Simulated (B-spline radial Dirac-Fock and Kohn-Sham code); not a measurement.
The computed values come from a radial atomic solver: multi-electron Dirac-Fock with separately optimised hole states, Breit and Lamb-shift corrections added in first order. Free neutral atoms.

Task: Order these X-ray lines by photon energy, lowest first.
A. Hg Lγ3
B. U Lβ4
C. Pu Lℓ
D. Cf Lβ1
E. Rn Lη
F. Os Lγ3

Result: C (12115.4 eV), F (12499.7 eV), E (12847.0 eV), A (14268.2 eV), B (16575.1 eV), D (20621.8 eV).
